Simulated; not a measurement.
Isolated molecules relaxed with PBE0-D4/def2-TZVP; ΔE leaves out vibrations. CCSD(T)/CBS adds triple-zeta CCSD(T) − MP2 to the extrapolated MP2 energy (def2 sets, frozen cores). This one scheme is used for every species, atoms too. Functionals use def2-TZVPP. B3LYP here is the variant with VWN-RPA as its local correlation; programs differ in this. Open shells (•) are unrestricted, without spin–orbit coupling. Spin–orbit coupling would lower the free atoms: a little for C, O; strongly for Sn. def2 core potentials past Kr. For Sn outer-core shells are correlated without core-valence functions, so the limit isn't a true one: a few kJ/mol of doubt a bond, and 10 to 20 or more in all where bonds break to atoms. One conformer a species, not always the lowest.

`C[O][SnH]([NH2])[O]C` → 2 C• + 9 H• + N• + 2 O• + Sn•  (atomization)

`C[O][SnH]([NH2])[O]C`:

Z-matrix (Å, degrees):
```
C
O 1 1.409
H 1 1.096 2 112.3
H 1 1.094 2 108.0 3 -119.3
H 1 1.099 2 112.2 3 122.2
Sn 2 1.953 1 120.5 3 -54.6
O 6 1.957 2 101.5 1 45.9
N 6 2.004 2 109.5 1 159.6
H 6 1.706 2 113.7 1 -73.9
C 7 1.406 6 120.3 2 176.0
H 8 1.011 6 114.4 2 89.9
H 8 1.012 6 113.3 2 -34.8
H 10 1.099 7 112.4 6 64.9
H 10 1.094 7 108.2 6 -176.5
H 10 1.097 7 112.5 6 -57.3
```

```csv
level,ΔE (kJ/mol),difference from CCSD(T)/CBS
PBE0-D4,5212.3,-61.4
B3LYP-D4,5234.6,-39.1
ωB97X-V,5264.5,-9.2
ωB97M-V,5247.6,-26.1
B2PLYP,5177.0,-96.7
PBE,5308.6,34.9
r2SCAN,5221.5,-52.2
PBE0,5186.7,-87.0
B3LYP,5186.7,-87.0
MP2/def2-TZVPP,5171.4,-102.3
SCS-MP2/def2-TZVPP,5166.2,-107.5
MP2/def2-QZVPP,5270.2,-3.5
SCS-MP2/def2-QZVPP,5277.1,3.4
HF/CBS(def2),3616.3,-1657.4
MP2/CBS(def2),5335.9,62.2
CCSD/CBS(def2),5186.5,-87.2
CCSD(T)/CBS,5273.7,0
```

Largest T1 diagnostic among the species: 0.013.

In def2-TZVPP, CCSD(T) changes the Hartree–Fock value by +1507.6 kJ/mol (the triples alone add +87.2 kJ/mol) and MP2 changes it by +1569.7 kJ/mol; breaking electron pairs costs correlation energy, which Hartree–Fock lacks. The D4 term adds +47.8 kJ/mol with B3LYP and +25.6 kJ/mol with PBE0; it sums over pairs of atoms, weighted by their polarisabilities, and B3LYP, whose exchange is more repulsive, gets the larger term. From PBE to PBE0 (25 % exact exchange), in def2-TZVPP and without D4, ΔE moves by −122.0 kJ/mol: exact exchange takes away binding that semilocal exchange gives to molecules.

For atomizations the MP2-based limit and the directly extrapolated one differ by several kJ/mol either way, and by 10 to 25 for some Ge, Se and Sn compounds, so smaller differences from it don't rank the levels.

Wall-clock times of runs on species here (15 atoms): PBE0-D4/def2-TZVPP single point, 6 s; wB97M-V/def2-TZVPP single point, 7.5 s; B3LYP-D4/def2-TZVPP single point, 9 s; wB97X-V/def2-TZVPP single point, 10 s; CCSD(T)/def2-TZVPP single point, 24 s; PBE0-D4/def2-TZVP relaxation, 36 s. They ran on one NVIDIA H100 GPU, with 2 threads of AMD EPYC 7R13. The hosts and some GPUs were shared, and the program was a development build.
